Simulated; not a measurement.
The numbers below are computed, except where a source is named.
The protactinium ion Pa+, configuration [Rn] 5f2 6d0.5 7s1.5 (fractional occupations, a model configuration).

Level of theory: non-relativistic Kohn-Sham, r2SCAN, spin-polarised, spherical densities, point nucleus; open shells are filled with parallel spins first (spin-orbit coupling, left out, can overturn this in heavy ions); meta-GGA in the generalised Kohn-Sham scheme; relativity is left out, which matters for an element this heavy (a radial shooting solver on a logarithmic mesh with Libxc functionals).

Energy parts (eV):
part                       energy
total                  -680598.38
kinetic                 680459.93
electron-nucleus      -1613895.31
Hartree                 264479.37
exchange-correlation    -11642.37

Orbitals (lengths in bohr, moments of r in powers of bohr; r(max) is where P^2 peaks; r(90%) holds 90 % of the orbital's charge):
orbital  occ.  eigenvalue (eV)   r(max)  r(90%)   <1/r>
1s up       1        -98298.33  0.01104  0.0295   90.43
1s down     1        -98298.33  0.01104  0.0295   90.43
2s up       1        -17040.25  0.05970   0.107   21.44
2s down     1        -17040.23  0.05970   0.107   21.44
2p up       3        -16472.43  0.04624  0.0946   21.47
2p down     3        -16472.42  0.04624  0.0946   21.47
3s up       1        -4289.852   0.1614   0.252   8.442
3s down     1        -4289.490   0.1614   0.252   8.443
3p up       3        -4013.678   0.1513   0.244   8.397
3p down     3        -4013.352   0.1513   0.244   8.398
3d up       5        -3498.556   0.1182   0.220   8.338
3d down     5        -3498.326   0.1182   0.220   8.339
4s up       1        -1084.904   0.3525   0.527   3.816
4s down     1        -1084.843   0.3525   0.527   3.816
4p up       3        -957.2903   0.3495   0.533   3.734
4p down     3        -957.2118   0.3495   0.533   3.733
4d up       5        -720.1471   0.3375   0.542   3.575
4d down     5        -720.0190   0.3376   0.542   3.575
4f up       7        -393.6651   0.2883   0.550   3.329
4f down     7        -393.4094   0.2884   0.550   3.329
5s up       1        -242.7227   0.7310    1.09   1.746
5s down     1        -241.4507   0.7301    1.09   1.750
5p up       3        -193.8372   0.7546    1.15   1.656
5p down     3        -192.4463   0.7536    1.14   1.661
5d up       5        -108.9030   0.8149    1.31   1.456
5d down     5        -107.2719   0.8135    1.31   1.460
6s up       1         -43.1228    1.574    2.43  0.7494
6s down     1         -41.8285    1.580    2.45  0.7420
6p up       3         -29.3594    1.722    2.75  0.6661
6p down     3         -28.2174    1.730    2.77  0.6601
5f up       2         -15.6700    1.033    2.15  0.9733
5f down     0         -13.8718    1.030    2.19  0.9686
6d up     0.5         -10.0002    2.249    4.22  0.4610
6d down     0          -8.9603    2.249    4.30  0.4567
7s up       1          -8.6075    3.881    6.02  0.2900
7s down   0.5          -7.6594    4.041    6.42  0.2729

The highest occupied level is 7s down at -7.659 eV. The configuration is held as typed, so some empty levels lie below it. The spin density at the nucleus is 5.921 e/bohr^3 (1s 0.028, 2s -0.071, 3s -0.439, 4s 0.451, 5s -2.246, 6s 2.121, 7s 6.078). Virial ratio -V/T = 2.00020. Spin moment in Bohr magnetons: 3. Summed over all electrons, <r^2> = 92.22 bohr^2, which gives a Langevin (diamagnetic) susceptibility term of -73 x 10^-6 cm^3/mol. The density falls to 0.001 e/bohr^3 at r = 5.19 bohr. The electron density at the nucleus is 5.437e+05 e/bohr^3.

The calculation behind this took 0.26 s (wall time) on one thread (processor not recorded).
